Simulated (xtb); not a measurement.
xtb input (GFN2-xTB):

```bash
xtb mol.xyz --gfn 2 --sp --chrg -1 --uhf 1
```
mol.xyz:
```
2

Cu    -0.00000000    -0.00000000    -0.41954120
F      0.00000000     0.00000000     1.35185499
```

Output:

```
-----------------------------------------------------------
     |                   =====================                   |
     |                           x T B                           |
     |                   =====================                   |
     |                         S. Grimme                         |
     |          Mulliken Center for Theoretical Chemistry        |
     |                    University of Bonn                     |
      -----------------------------------------------------------

   xtb is free software: you can redistribute it and/or modify it under
   the terms of the GNU Lesser General Public License as published by
   the Free Software Foundation, either version 3 of the License, or
   (at your option) any later version.

   xtb is distributed in the hope that it will be useful,
   but WITHOUT ANY WARRANTY; without even the implied warranty of
   MERCHANTABILITY or FITNESS FOR A PARTICULAR PURPOSE.  See the
   GNU Lesser General Public License for more details.

   Cite this work as:
   * C. Bannwarth, E. Caldeweyher, S. Ehlert, A. Hansen, P. Pracht,
     J. Seibert, S. Spicher, S. Grimme, WIREs Comput. Mol. Sci., 2020, 11,
     e01493. DOI: 10.1002/wcms.1493

   for GFN2-xTB:
   * C. Bannwarth, S. Ehlert and S. Grimme., J. Chem. Theory Comput., 2019,
     15, 1652-1671. DOI: 10.1021/acs.jctc.8b01176
   for GFN1-xTB:
   * S. Grimme, C. Bannwarth, P. Shushkov, J. Chem. Theory Comput., 2017,
     13, 1989-2009. DOI: 10.1021/acs.jctc.7b00118
   for GFN0-xTB:
   * P. Pracht, E. Caldeweyher, S. Ehlert, S. Grimme, ChemRxiv, 2019, preprint.
     DOI: 10.26434/chemrxiv.8326202.v1
   for GFN-FF:
   * S. Spicher and S. Grimme, Angew. Chem. Int. Ed., 2020, 59, 15665-15673.
     DOI: 10.1002/anie.202004239

   for ALPB and GBSA implicit solvation:
   * S. Ehlert, M. Stahn, S. Spicher, S. Grimme, J. Chem. Theory Comput.,
     2021, 17, 4250-4261. DOI: 10.1021/acs.jctc.1c00471

   for ddCOSMO and CPCM-X implicit solvation:
   * M. Stahn, S. Ehlert, S. Grimme, J. Phys. Chem. A,
     2023, XX, XXXX-XXXX. DOI: 10.1021/acs.jpca.3c04382

   for DFT-D4:
   * E. Caldeweyher, C. Bannwarth and S. Grimme, J. Chem. Phys., 2017,
     147, 034112. DOI: 10.1063/1.4993215
   * E. Caldeweyher, S. Ehlert, A. Hansen, H. Neugebauer, S. Spicher,
     C. Bannwarth and S. Grimme, J. Chem. Phys., 2019, 150, 154122.
     DOI: 10.1063/1.5090222
   * E. Caldeweyher, J.-M. Mewes, S. Ehlert and S. Grimme, Phys. Chem. Chem. Phys.
     2020, 22, 8499-8512. DOI: 10.1039/D0CP00502A

   for sTDA-xTB:
   * S. Grimme and C. Bannwarth, J. Chem. Phys., 2016, 145, 054103.
     DOI: 10.1063/1.4959605

   in the mass-spec context:
   * V. Asgeirsson, C. Bauer and S. Grimme, Chem. Sci., 2017, 8, 4879.
[...]

         #    Occupation            Energy/Eh            Energy/eV
      -------------------------------------------------------------
         1        2.0000           -0.5512028             -14.9990
       ...           ...                  ...                  ...
         4        2.0000           -0.2256646              -6.1406
         5        2.0000           -0.1782365              -4.8501
         6        2.0000           -0.1340518              -3.6477
         7        2.0000           -0.1340518              -3.6477
         8        1.9949           -0.0997225              -2.7136
         9        1.9949           -0.0997225              -2.7136
        10        1.0102           -0.0903579              -2.4588 (HOMO)
        11                          0.1062955               2.8924 (LUMO)
        12                          0.1062955               2.8924
        13                          0.5257673              14.3069
      -------------------------------------------------------------
                  HL-Gap            0.1966533 Eh            5.3512 eV
             Fermi-level           -0.0433698 Eh           -1.1802 eV

 SCC (total)                   0 d,  0 h,  0 min,  0.003 sec
 SCC setup                      ...        0 min,  0.000 sec (  3.185%)
 Dispersion                     ...        0 min,  0.000 sec (  0.645%)
 classical contributions        ...        0 min,  0.000 sec (  0.743%)
 integral evaluation            ...        0 min,  0.000 sec (  9.326%)
 iterations                     ...        0 min,  0.003 sec ( 77.456%)
 molecular gradient             ...        0 min,  0.000 sec (  6.659%)
 printout                       ...        0 min,  0.000 sec (  1.664%)

         :::::::::::::::::::::::::::::::::::::::::::::::::::::
         ::                     SUMMARY                     ::
         :::::::::::::::::::::::::::::::::::::::::::::::::::::
         :: total energy              -8.754770142210 Eh    ::
         :: gradient norm              0.038493383854 Eh/a0 ::
         :: HOMO-LUMO gap              5.351210007766 eV    ::
         ::.................................................::
         :: SCC energy                -8.756289182101 Eh    ::
         :: -> isotropic ES            0.095662993035 Eh    ::
         :: -> anisotropic ES         -0.006180048233 Eh    ::
         :: -> anisotropic XC         -0.097520932995 Eh    ::
         :: -> dispersion             -0.000351257137 Eh    ::
         :: repulsion energy           0.001519039890 Eh    ::
         :: add. restraining           0.000000000000 Eh    ::
         :: total charge              -1.000000000005 e     ::
         :::::::::::::::::::::::::::::::::::::::::::::::::::::

           -------------------------------------------------
          |                Property Printout                |
Note: The following floating-point exceptions are signalling: IEEE_DENORMAL
normal termination of xtb
           -------------------------------------------------

    * Orbital Energies and Occupations

         #    Occupation            Energy/Eh            Energy/eV
      -------------------------------------------------------------
         1        2.0000           -0.5512028             -14.9990
         2        2.0000           -0.2414368              -6.5698
         3        2.0000           -0.2256646              -6.1406
         4        2.0000           -0.2256646              -6.1406
         5        2.0000           -0.1782365              -4.8501
         6        2.0000           -0.1340518              -3.6477
         7        2.0000           -0.1340518              -3.6477
         8        1.9949           -0.0997225              -2.7136
         9        1.9949           -0.0997225              -2.7136
        10        1.0102           -0.0903579              -2.4588 (HOMO)
        11                          0.1062955               2.8924 (LUMO)
        12                          0.1062955               2.8924
        13                          0.5257673              14.3069
      -------------------------------------------------------------
                  HL-Gap            0.1966533 Eh            5.3512 eV
             Fermi-level           -0.0433698 Eh           -1.1802 eV

     #   Z          covCN         q      C6AA      α(0)
     1  29 Cu       0.692    -0.562   170.902    30.501
     2   9 F        0.692    -0.438    14.027     4.422

 Mol. C6AA /au·bohr⁶  :        269.086512
 Mol. C8AA /au·bohr⁸  :      17393.273088
 Mol. α(0) /au        :         34.922646

Wiberg/Mayer (AO) data.
largest (>0.10) Wiberg bond orders for each atom

 ---------------------------------------------------------------------------
     #   Z sym  total        # sym  WBO       # sym  WBO       # sym  WBO
 ---------------------------------------------------------------------------
     1  29 Cu   0.925 --     2 F    0.925
     2   9 F    0.925 --     1 Cu   0.925
 ---------------------------------------------------------------------------

Topologies differ in total number of bonds
Writing topology from bond orders to xtbtopo.mol

molecular dipole:
                 x           y           z       tot (Debye)
 q only:        0.000       0.000      -0.674
   full:       -0.000       0.000       1.759       4.470
molecular quadrupole (traceless):
                xx          xy          yy          xz          yz          zz
 q only:        1.606       0.000       1.606       0.000       0.000      -3.212
  q+dip:        3.960       0.000       3.960       0.000      -0.000      -7.920
   full:        5.548      -0.000       5.548       0.000      -0.000     -11.097

           -------------------------------------------------
          | TOTAL ENERGY               -8.754770142210 Eh   |
          | GRADIENT NORM               0.038493383854 Eh/α |
          | HOMO-LUMO GAP               5.351210007766 eV   |
           -------------------------------------------------

------------------------------------------------------------------------
------------------------------------------------------------------------
 total:
 SCF:
```
